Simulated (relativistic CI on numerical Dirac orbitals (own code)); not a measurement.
Pu88+: computed level list

These numbers are calculated, not measured: Dirac-Coulomb-Breit CI, KLI orbitals optimised for each configuration, a model potential for QED, unscaled Slater integrals (own radial code, finite nucleus).

CI space (outside the closed core 1s2): 2s2 2p2, 2s 2p3, 2p4, 2s2 2p 3s, 2s2 2p 3p, 2p3 3s, 2s2 2p 3d, 2p3 3p, 2p3 3d, 2s 2p2 3s, 2s 2p2 3p, 2s 2p2 3d, 2s2 2p 4s, 2s2 2p 4p, 2s2 2p 4d, 2s2 2p 4f, 2s2 3s2, 2s2 3s 3p, 2s2 3s 3d, 2s2 2p 5s, 2s2 3p2, 2s2 2p 5p, 2s2 2p 5d, 2s2 2p 5f, 2s2 2p 5g, 2s 2p2 4s, 2s2 3p 3d, 2s 2p2 4p, 2s 2p 3s2, 2s2 3d2, 2s 2p2 4d, 2s 2p2 4f, 2s 2p 3s 3p, 2s 2p 3s 3d, 2s 2p 3p2, 2s 2p 3p 3d. Levels of other configurations are missing.

The lowest level is 2s2 2p2 3P_0, with 67 % of that term; Hund's rules for 2s2 2p2 give 3P with J = 0, in agreement.

```tsv
No.	Configuration	Term	J	E (10³ cm⁻¹)	%	Next component (%)	Landé g
1	2s2 2p2	3P	0	0	67	33 1S	
2	2s2 2p2	3P	1	35825	100		1.448
3	2s2 2p2	1D	2	35956	66	34 3P	1.102
4	2s 2p3	3P°	2	39545	49	24 5S°	1.446
5	2s 2p3	1P°	1	40551	32	29 3D°	1.104
6	2s2 2p2	3P	2	72221	66	34 1D	1.271
7	2s2 2p2	1S	0	72954	67	33 3P	
8	2s 2p3	5S°	2	75103	51	46 3D°	1.525
9	2s 2p3	3D°	3	75476	100		1.264
10	2s 2p3	3P°	0	76313	100		
11	2s 2p3	3S°	1	76563	54	44 3D°	1.285
12	2s 2p3	1D°	2	76597	74	21 3D°	1.017
13	2s 2p3	3P°	1	76654	65	33 1P°	1.248
14	2p4	3P	2	80529	67	33 1D	1.276
15	2p4	1S	0	81280	65	34 3P	
16	2s 2p3	3P°	2	112195	50	21 5S°	1.421
17	2s 2p3	1P°	1	113193	35	27 3D°	1.122
18	2p4	3P	1	116642	100		1.448
19	2p4	1D	2	116774	67	33 3P	1.097
20	2s2 2p 3s	3P°	0	151043	100		
21	2s2 2p 3s	3P°	1	151071	67	33 1P°	1.272
22	2s2 2p 3p	3D	1	152088	74	22 1P	0.604
23	2s2 2p 3p	3P	0	152722	66	33 1S	
24	2p4	3P	0	153451	66	34 1S	
25	2s 2p2 3s	5P	1	154529	39	33 3S	1.954
26	2s 2p2 3s	3P	0	155012	67	32 1S	
27	2s 2p2 3p	3P°	1	155688	33	20 5D°	1.288
28	2s 2p2 3p	3P°	0	155713	54	39 5D°	
29	2s2 2p 3p	3D	2	162950	51	33 1D	1.125
30	2s2 2p 3p	3P	1	162962	49	30 3S	1.490
31	2s2 2p 3d	3F°	2	163632	75	20 1D°	0.724
32	2s2 2p 3d	3D°	1	163867	50	33 1P°	0.822
33	2s2 2p 3d	3P°	2	166222	37	28 3D°	1.316
34	2s2 2p 3d	3F°	3	166305	45	33 1F°	1.076
35	2s 2p2 3p	3P°	2	166518	29	14 5P°	1.426
36	2s 2p2 3p	3D°	1	166534	29	27 3P°	1.147
37	2s 2p2 3d	3D	1	167148	49	33 5F	0.480
38	2s 2p2 3d	3D	2	167188	30	17 3F	1.072
39	2s 2p2 3d	3D	3	169725	40	16 5D	1.304
40	2s 2p2 3d	3D	2	169900	26	25 3F	1.042
41	2s2 2p 3s	3P°	2	187621	99	1 2p3 3s 3P°	1.446
42	2s2 2p 3s	1P°	1	187727	66	33 3P°	1.099
43	2s2 2p 3p	3P	1	188915	49	28 3S	1.430
44	2s2 2p 3p	3D	2	188917	48	33 1D	1.117
45	2s 2p2 3s	5P	2	190110	83	8 3P	1.693
```

Energies count from the lowest computed level; ° marks odd parity.

The mean weight of the leading LS term, summed over parents, in these 45 levels is 60 %, and that of the leading jj configuration (from the same eigenvectors) 99 %, so the LS labels are nominal.

At this charge energies of transitions that change n are usually good to better than 1 %, and those within a shell (Δn = 0) to a few per cent.

LS names give the leading component of a level, which can be under half, so a name can repeat, a term be missing and a line seem to break the LS rules.

Timing: the run behind this took 4.2 s of wall time on one thread (processor not recorded).
